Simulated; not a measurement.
Reaction (substitution at a C–C bond): `CC(Cl)CCCl` + `[OH][AlH2]` → `[AlH2][O]CCCl` + `CCCl`

Gas-phase electronic energies from the program, PBE0-D4/def2-TZVP geometries. CCSD(T)/CBS adds triple-zeta CCSD(T) − MP2 to the extrapolated MP2 energy (def2 sets, frozen cores). This one scheme is used for every species. Functionals use def2-TZVPP. HSE06 is defined as in plane-wave codes. Each species was taken in one conformer, which may not be the lowest.

```csv
level,ΔE (kJ/mol)
B97M-V,54.8
HSE06-D4,54.6
r2SCAN0,54.4
HF/def2-TZVPP,36.3
```

**Question.** What does CCSD(T)/CBS give? (An estimate is asked.)

**Answer.** The calculation gave: +61.7 kJ/mol. The listed levels differ from it by -6.9, -7.1, -7.3, -25.4 kJ/mol.

Largest T1 diagnostic among the species: 0.012.

Leaving LDA and LC-ωPBE aside and taking each functional with its dispersion term where it has one, the values, not all of them listed here, spread over 10.9 kJ/mol, from BLYP-D4 to PBE-QIDH. LDA lies +10.8 kJ/mol from PBE without D4. At CCSD(T), def2-SVP lies −10.2 kJ/mol from the extrapolated value and def2-TZVPP −2.5 kJ/mol.

CCSD(T)/CBS has its own doubt, a few kJ/mol and more with outer-core shells, so smaller differences from it don't rank the levels.

Wall-clock times of runs on species here: PBE0-D4/def2-TZVP vibrational analysis (4 runs), 22 s to 3.1 min each. They ran on 2 to 4 threads of AMD EPYC 7R13 or Arm Neoverse V1 (where recorded), plus one NVIDIA H100 GPU for one of the runs. Some shared hosts and GPUs; development build.
